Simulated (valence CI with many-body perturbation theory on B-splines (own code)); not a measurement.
Rg95+: key properties

Calculated by configuration interaction combined with many-body perturbation theory (CI+MBPT): six valence electrons over a frozen Dirac-Fock core [Ne], a basis of 9 s, 9 p, 8 d, 6 f, 3 g, 1 h functions for each j, with the one-electron correlation potential Σ1, the two-electron term Σ2, the three-electron term Σ3, Breit, model QED; selected CI, second order for the rest, scaled by the run's own slope (own B-spline code, finite nucleus).

No measured spectrum was set against this ion. As an estimate, large intervals hold to a few tenths of a per cent, small ones and those within an open d or f shell to about a per cent. Among the levels kept, up to 1700 cm⁻¹ of a level comes from second order outside the variational space, and about a tenth of that is noise between levels of different J, which matters for small intervals. The start configuration was taken from a lighter ion of the sequence.

Levels are named by their leading jj configuration (3d3/2^4 stands for four electrons in 3d with j = 3/2), which in mixed levels can hold well under half, so a name can repeat and another be missing.

Rates and lifetimes use the calculated energies. Strong lines usually hold to 10 to 20 %, long lifetimes can be off by a factor of two.

What is the ground level?

(3s^2 3p1/2^2 3p3/2^2) J=2, composition 67 % 3s2.3p4 3P + 33 % 3s2.3p4 1D, g = 1.303.

Where does the other parity begin?

At (3s^2 3p1/2^2 3p3/2 3d3/2) J=2, 401.3 eV.

Among levels below 3693.5 eV, which E1 lines absorb most strongly from the ground level?

to (3s^2 3p1/2 3p3/2^2 3d3/2) J=2 at 0.3777 nm, f = 0.492; to (3s^2 3p1/2 3p3/2^2 3d3/2) J=3 at 0.3800 nm, f = 0.420; to (3s^2 3p1/2 3p3/2^2 3d3/2) J=1 at 0.3735 nm, f = 0.235.

How well does LS coupling describe the low levels?

Among the lowest 20 levels the leading LS term, summed over configurations, holds 45 % on average. For single configurations the figures are 45 % in LS and 100 % in jj coupling. Terms mix most in the J = 2 level at 1370.9 eV, where the leading one holds 23 %.

Name the longest-lived excited levels whose lifetime is computed, and their main decay.

(3s^2 3p1/2^2 3p3/2 3d3/2) J=0 at 418.1 eV lives 69.8 ms, mostly by M1 to (3s^2 3p1/2^2 3p3/2 3d3/2) J=1; (3s^2 3p1/2^2 3p3/2^2) J=0 at 33.9 eV lives 31.1 ms, mostly by E2 to (3s^2 3p1/2^2 3p3/2^2) J=2; (3s^2 3p1/2^2 3p3/2 3d5/2) J=4 at 923.0 eV lives 1.36 ns, mostly by M1 to (3s^2 3p1/2^2 3p3/2 3d3/2) J=3.

What is the ionisation energy?

15590 eV.

What are the static dipole polarisabilities of the lowest levels?

(3s^2 3p1/2^2 3p3/2^2) J=2 0.000381; (3s^2 3p1/2^2 3p3/2^2) J=0 0.000381 bohr³, of which the core gives 6.50e-06.

The calculation behind this took 6.8 min of wall time on one thread of Intel Xeon at 2.3 GHz. The host was shared with other jobs.
